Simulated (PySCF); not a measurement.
The scaffold BH2-X carries different groups X. All species are isolated molecules in the gas phase. One relaxed conformer stands for each flexible species; it need not be the lowest. Strings in code marks are SMILES. All members: neutral, multiplicity 1. Level: M06-2X/def2-TZVP (PySCF), beside PBE-D3(BJ)/def2-TZVP // M06-2X/def2-TZVP (PySCF) at the same geometries. 

```
species                                               HOMO–LUMO gap, PBE (eV)  HOMO–LUMO gap, M06-2X (eV)
----------------------------------------------------  -----------------------  --------------------------
`BC=O` (H–B–C–O torsion 87°)                                             2.91                        7.77
`BC#CC`                                                                  3.37                        7.60
`BC(=O)O` (H–B–C–O torsion -87°, O–C–O–H torsion 0°)                     3.65                        8.56
`BCC` (H–B–C–C torsion 1°)                                               5.11                        9.68
`BN(C)C` (H–B–N–C torsion 0°)                                            5.48                        9.68
`BO` (H–B–O–H torsion 0°)                                                5.94                       10.79
`BN` (H–B–N–H torsion 0°)                                                6.57                    withheld
```

Q: Fit y = a + b·x, y being the HOMO–LUMO gap at the first level, to the 6 complete rows by least squares, with x = the PBE value in eV. Give a, b and the rms residual, and predict the withheld value.

A: Means of the 6 rows: x̄ = 4.41, ȳ = 9.0133 eV. Σ(x − x̄)² = 7.885 and Σ(x − x̄)(y − ȳ) = 7.5777, so b = 0.961 and a = ȳ − b·x̄ = 4.775 eV. The rms residual is 0.292 eV. At x = 6.57 the line gives 11.09 eV, outside the range of the fitted rows. The run for `BN` (H–B–N–H torsion 0°) gave 11.15 eV, so the line is off by 0.06 eV, within twice the rms residual.

Codes: PySCF.
